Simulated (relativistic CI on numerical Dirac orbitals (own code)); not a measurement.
Radial Dirac CI calculation of Fr37+.

Command:

```sh
python run_levels.py task.json out
```

Input:

```
atom Fr  Z=87  charge=37  electrons=50
nucleus A=223  rms_radius_fm=5.6951
hamiltonian dirac-coulomb  breit=on  qed=on  c_scale=1
orbitals kli  potential=per-configuration
slater_scale 1
correlation none
mixing on
grid step=0.008 r_max=3.9
scf mixing=0.4 start=green max_iterations=150 tolerance=0.0001 node_fill=0.05
configurations
  [Kr] 4d10 4f4
end
```

Output:

```
SCF 1: [Kr] 4d10 4f4
 iter      energy (Ha)   residual   last orbital (Ha)
    1    -23196.053119   8.01e+00   -109.84651
    2    -23446.513383   4.28e+00    -82.45085
    3    -23539.299577   3.13e-01    -57.81151
    4    -23539.954241   2.01e-01    -58.97734
    5    -23540.119256   1.15e-02    -57.87098
    6    -23540.119390   5.82e-04    -57.81493
    7    -23540.119447   2.43e-04    -57.81086
    8    -23540.119463   4.05e-06    -57.81225
orbital energies (Ha): 3d5/2 -161.9763  4s -90.0132  4p1/2 -84.9327  4p3/2 -77.9024  4d3/2 -69.7628  4d5/2 -68.3576  4f5/2 -58.2126  4f7/2 -57.8122
configuration averages (Ha): Dirac-Coulomb, Breit, QED
  4f4                         -23540.119463   30.310915   21.294660
levels: no., configuration, term, J, E (cm-1), weight
   1 4f4                    5I   4                0.0  0.58
   2 4f4                    3F   2            48072.5  0.32
   3 4f4                    5I   5            54792.1  0.80
   4 4f4                    5I   6            84864.9  0.58
   5 4f4                    3G   4            87381.7  0.25
   6 4f4                    5F   1            92651.8  0.67
   7 4f4                    3K   7            97571.8  0.37
   8 4f4                    5F   3           104411.1  0.37
   9 4f4                    3K   8           105310.4  0.29
  10 4f4                    5G   2           108363.4  0.46
  11 4f4                    5G   3           113155.2  0.46
  12 4f4                    5S   2           118178.6  0.34
  13 4f4                    3P   0           132269.5  0.51
  14 4f4                    3G   5           132817.8  0.29
lowest total energy -23489.705772 Ha
end: converged
```

Against the reference input this run has: grid step 0.008, SCF tolerance 0.0001. The reference run ends at -23489.705631 Ha with Breit and QED terms.
